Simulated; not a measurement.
Reactions of C₂H₅BrSn, SMILES `C=[CH][SnH2][Br]`.

Computed with an electronic-structure code on PBE0-D4/def2-TZVP structures; ΔE is electronic, products minus reactants. CBS: MP2 limit from def2 TZ/QZ plus the TZ coupled-cluster correction, frozen cores. This one scheme is used for every species. DFT in def2-TZVPP. B3LYP here is the variant with VWN-RPA as its local correlation; programs differ in this. Elements past krypton have def2 core potentials. For Br, Ge, Sn outer-core shells are correlated without core-valence functions, which leaves a few kJ/mol of doubt a bond. Scalar relativity is left out up to krypton. Each species was taken in one conformer, which may not be the lowest.

```
                                                                         reaction  B3LYP-D4 (kJ/mol)  B2PLYP (kJ/mol)  CCSD/CBS(def2) (kJ/mol)  CCSD(T)/CBS(def2) (kJ/mol)
                  `C=[CH][SnH2][Br]` + `S[Si]Cl` → `C=[CH][SnH2][Cl]` + `S[Si]Br`                 14               14                       16                          16
            `C=[CH][SnH2][Br]` + `[OH][SnH3]` → `[OH][SnH2][Br]` + `C=[CH][SnH3]`                 -1               -2                        1                           1
                                            `C=[CH][SnH2][Br]` → `C[CH2][Sn][Br]`               -138             -131                     -122                        -120
                             `C=[CH][SnH2][Br]` + `CCS` → `C=CSCC` + `[Br][SnH3]`                  9               13                       23                          21
`C=[CH][SnH2][Br]` + `C[CH](Cl)[GeH3]` → `C=[CH][SnH2][CH3]` + `Cl[CH]([GeH3])Br`                159              157                      162                         158
                              `C=[CH][SnH2][Br]` + H₂O → `[OH][SnH2][Br]` + `C=C`                -38              -41                      -31                         -29
                              `C=[CH][SnH2][Br]` + HCl → `C=[CH][SnH2][Cl]` + HBr                 14               14                       18                          19
                            `C=[CH][SnH2][Br]` + `CCl` → `C=[CH][SnH3]` + `ClCBr`                180              180                      189                         186
                                   `C=[CH][SnH2][Br]` + H₂ → `C=[CH][SnH3]` + HBr                 94               90                       98                         100
                                   `C=[CH][SnH2][Br]` + H₂ → `[Br][SnH3]` + `C=C`                -33              -37                      -31                         -24
```

Largest T1 diagnostic: 0.014, for `S[Si]Cl`.

Wall times of runs on species here (2 to 13 atoms): PBE0-D4/def2-TZVPP single point (21 runs), 0.05 to 6.5 s each on 2 to 4 threads, plus one NVIDIA H100 GPU for one of the runs; B3LYP-D4/def2-TZVPP single point (21 runs), 0.1 to 8.6 s each on 2 to 4 threads, plus one NVIDIA H100 GPU for one of the runs; PBE0-D4/def2-TZVP relaxation (21 runs), 0.15 to 94 s each on 2 to 4 threads, plus one NVIDIA H100 GPU for one of the runs; CCSD(T)/def2-TZVPP single point (21 runs), 0.1 s to 2.4 min each on 2 to 4 threads, plus one NVIDIA H100 GPU for one of the runs; PBE0-D4/def2-TZVP vibrational analysis (19 runs), 0.15 s to 2.6 min each on 2 to 4 threads. They ran on various AMD EPYC, Arm Neoverse and Intel Xeon processors (where recorded). Some hosts and some GPUs were shared, so the times are rough. The program was a development build.
